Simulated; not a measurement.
Reaction (ligand exchange at a B–N bond): `CNBN` + H–F → `CNBF` + NH₃

Isolated molecules relaxed with PBE0-D4/def2-TZVP; ΔE leaves out vibrations. CCSD(T)/CBS adds triple-zeta CCSD(T) − MP2 to the extrapolated MP2 energy (def2 sets, frozen cores). This one scheme is used for every species. DFT in def2-TZVPP. One conformer a species, not always the lowest.

`CNBN`:

```xyz
11

C    -0.555    1.224   -1.097
N     0.041    0.558    0.033
B     0.093   -0.834    0.230
N     0.693   -1.427    1.362
H    -1.378    1.885   -0.802
H     0.173    1.824   -1.656
H    -0.960    0.475   -1.778
H     0.442    1.182    0.715
H    -0.394   -1.549   -0.603
H     1.126   -0.917    2.111
H     0.720   -2.421    1.484
```

H–F:

Z-matrix (Å, degrees):
```
F
H 1 0.920
```

`CNBF`:

Z-matrix (Å, degrees):
```
C
N 1 1.443
H 1 1.094 2 111.7
H 1 1.090 2 109.1 3 119.3
H 1 1.094 2 111.7 3 -121.4
B 2 1.388 1 126.0 3 -119.3
H 2 1.009 1 115.3 3 60.7
F 6 1.340 2 119.2 1 -180.0
H 6 1.197 2 121.7 1 0.0
```

NH₃:

Cartesian coordinates in Å:
```
N -0.185 -0.213 0.007
H -0.168 0.299 0.880
H 0.758 -0.540 -0.164
H -0.405 0.453 -0.724
```

| level | ΔE (kcal/mol) |
| --- | --- |
| BLYP-D4 | -12.3 |
| r2SCAN-D4 | -12.5 |
| BHLYP-D4 | -12.6 |
| r2SCAN0 | -12.1 |
| CAM-B3LYP | -13.0 |
| RPA@PBE/def2-TZVPP | -12.5 |
| CCSD/def2-TZVPP | -12.2 |
| HF/def2-QZVPP | -15.0 |

**Question.** What does CCSD(T)/CBS give? (An estimate is asked.)

**Answer.** Computed: -11.1 kcal/mol. The listed levels differ from it by -1.2, -1.4, -1.5, -1.0, -1.9, -1.4, -1.1, -3.9 kcal/mol.

Largest T1 diagnostic among the species: 0.012.

The D4 term adds +1.0 kcal/mol with B3LYP and +0.5 kcal/mol with PBE0; it sums over pairs of atoms, weighted by their polarisabilities, and B3LYP, whose exchange is more repulsive, gets the larger term. In def2-TZVPP, CCSD(T) changes the Hartree–Fock value by +3.1 kcal/mol (the triples alone add +0.3 kcal/mol) and MP2 changes it by +4.1 kcal/mol. Leaving LDA and LC-ωPBE aside and taking each functional with its dispersion term where it has one, the values, not all of them listed here, spread over 3.7 kcal/mol, from B97M-V to revPBE-D4. LDA lies +1.9 kcal/mol from PBE without D4.

B3LYP here is the variant with VWN-RPA as its local correlation; programs differ in this.

CCSD(T)/CBS has its own doubt, a few kJ/mol and more with outer-core shells, so smaller differences from it don't rank the levels.

Wall-clock times of runs on species here (2 to 11 atoms): BLYP-D4/def2-TZVPP single point (4 runs), 0.15 to 2.9 s each on 2 threads; PBE0-D4/def2-TZVPP single point (4 runs), 0.15 to 3.3 s each on 2 threads; LC-wPBE/def2-TZVPP single point (3 runs), 0.75 to 3.1 s each on 2 threads; CCSD(T)/def2-TZVPP single point (4 runs), 0.25 s to 2.1 min each on 2 threads, plus one NVIDIA H100 GPU for one of the runs; CCSD(T)/def2-QZVPP single point (3 runs), 0.75 to 10 s each on 2 threads, plus one NVIDIA H100 GPU for one of the runs; PBE0-D4/def2-TZVP vibrational analysis (4 runs), 1.2 s to 2.6 min each on 2 threads. They ran on AMD EPYC 7R13 or Arm Neoverse V1 (where recorded). Some hosts and some GPUs were shared, so the times are rough. The program was a development build.
